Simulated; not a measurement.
Input file:

```yaml
crystal:
  periodic: [false, false, false]
  atoms:
    - { symbol: B, position_ang: [0.0, 0.0, 0.0] }
    - { symbol: Cl, position_ang: [0.0, 0.0, 2.21] }
    - { symbol: O, position_ang: [1.2211, 0.0, -0.705] }
    - { symbol: H, position_ang: [1.5209, -0.9519, -0.8599] }
    - { symbol: Cl, position_ang: [-1.6108, 0.0, -0.93] }
    - { symbol: O, position_ang: [-0.2139, 1.6086, 0.5392] }
    - { symbol: Si, position_ang: [-1.6303, 2.498, 0.3801] }
    - { symbol: H, position_ang: [-2.6472, 1.6816, -0.2764] }
    - { symbol: H, position_ang: [-2.106, 2.8972, 1.7014] }
    - { symbol: H, position_ang: [-1.3702, 3.6891, -0.4232] }
    - { symbol: H, position_ang: [-0.1586, 1.1932, 1.6085] }
basis:
  gaussian: { orbitals: "6-31G*" }
hamiltonian:
  xc: r2scan
relax:
  f_tol: 0.15
  max_steps: 25
  restrain:
    - { distance: [0, 5], at: 2.61, k: 30.0 }
    - { distance: [10, 1], at: 2.57, k: 30.0 }
    - { distance: [0, 1], at: 1.86, k: 30.0 }
    - { distance: [10, 5], at: 1.01, k: 30.0 }
```

Launched with:

```bash
$ dft run input.yaml --threads 4 --pin off --max-ram 5120MiB --backend cpu --events-out ev --progress --plain --runs-dir out
```

Hardware: 4 threads of Arm Neoverse V2 (shared host).

Roughly how long does this run take, and how much memory?

43 s, with a peak of 0.2 GiB, for 18 ionic steps.
